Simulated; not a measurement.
HgI2, triplet, at the geometry of the source list (a higher spin typed on purpose: for a closed-shell molecule this is an excited state) (core potentials on Hg, I).

The input:
Input:
```yaml
crystal:
  periodic: [false, false, false]
  atoms:
    - {symbol: Hg, position_ang: [-0.00000000, 0.00000000, -0.00000000]}
    - {symbol: I, position_ang: [-0.23340000, 2.01440000, -1.61270000]}
    - {symbol: I, position_ang: [0.23340000, -2.01440000, 1.61270000]}
basis:
  gaussian:
    orbitals: def2-SVP
hamiltonian:
  xc: pbe
  dispersion: d3bj
magnetization: {spin_polarized: true, initial_magnetization: 2}
```

Q: What does this run give for the total energy, <S^2>, number of basis functions?

A: 
The total energy comes out as -748.8684 Eh and the <S^2> comes out as 2.001. The number of basis functions is 84.
